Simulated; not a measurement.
H4Ge, charge +1, sextet, geometry from GFN2-xTB of the parent state (a state made from the parent by changing its charge; the spin is typed, not shown lowest).

The program was given this input:
Input:
```yaml
crystal:
  periodic: [false, false, false]
  atoms:
    - {symbol: Ge, position_ang: [-0.00000000, -0.00000000, 0.00000000]}
    - {symbol: H, position_ang: [-0.67646658, -0.62768487, -1.22444324]}
    - {symbol: H, position_ang: [0.64960409, -0.61379055, 1.24584600]}
    - {symbol: H, position_ang: [-1.22136068, 0.65887921, 0.65193009]}
    - {symbol: H, position_ang: [1.24822317, 0.58259622, -0.67333286]}
basis:
  gaussian:
    orbitals: 6-31G*
hamiltonian:
  xc: b3lyp
total_charge: 1
magnetization: {spin_polarized: true, initial_magnetization: 5}
```

Problem. What does this run give for the <S^2>, total energy, number of basis functions?

Solution. 
The <S^2> is 8.753 and the total energy is -2078.1546 Eh. The number of basis functions is 43.
